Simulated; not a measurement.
All-electron atom: Pr III in [Kr] 4d10 4f3 5s1.5 5p6 6s0.5 (fractional occupations, a model configuration). All-electron calculation, scalar-relativistic Kohn-Sham, PBE, spin-polarised, spherical densities, point nucleus; open shells are filled with parallel spins first (spin-orbit coupling, left out, can overturn this in heavy ions). Program: a radial shooting solver on a logarithmic mesh with Libxc functionals.

Local quantities along the radius. ELF = 1/(1 + alpha^2) is the electron localisation function; alpha = (tau - tau_W)/tau_unif compares the Pauli kinetic energy density with that of the uniform gas (summed over spins). tau is taken from the large components.

r (bohr)	ELF	alpha
0.001804	0.999	0.02546
0.002445	0.999	0.02781
0.003313	0.999	0.03193
0.004491	0.998	0.03899
0.006037	0.997	0.05108
0.008182	0.994	0.07444
0.01109	0.985	0.1231
0.01503	0.947	0.2361
0.02021	0.796	0.5063
0.02738	0.463	1.077
0.03711	0.326	1.439
0.0503	0.523	0.9544
0.06762	0.733	0.6029
0.09165	0.664	0.7110
0.1242	0.358	1.338
0.1683	0.479	1.043
0.2263	0.746	0.5841
0.3067	0.558	0.8903
0.4157	0.216	1.905
0.5634	0.694	0.6642
0.7575	0.674	0.6952
1.027	0.308	1.498
1.391	0.469	1.064
1.886	0.661	0.7159
2.535	0.324	1.445
3.436	0.104	2.932
4.656	0.363	1.326
6.311	0.678	0.6889
8.484	0.403	1.218

On this mesh the ELF has minima near r = 0.037, 0.14, 0.42, 1.2, 3.4 bohr, which separate the shells, and maxima near 0.079 (0.74), 0.23 (0.75), 0.65 (0.75), 1.9 (0.66), 6.3 (0.68).

Cost: the calculation behind this took 0.4 s of wall time on one thread of Arm Neoverse N1. The host was shared with other jobs.
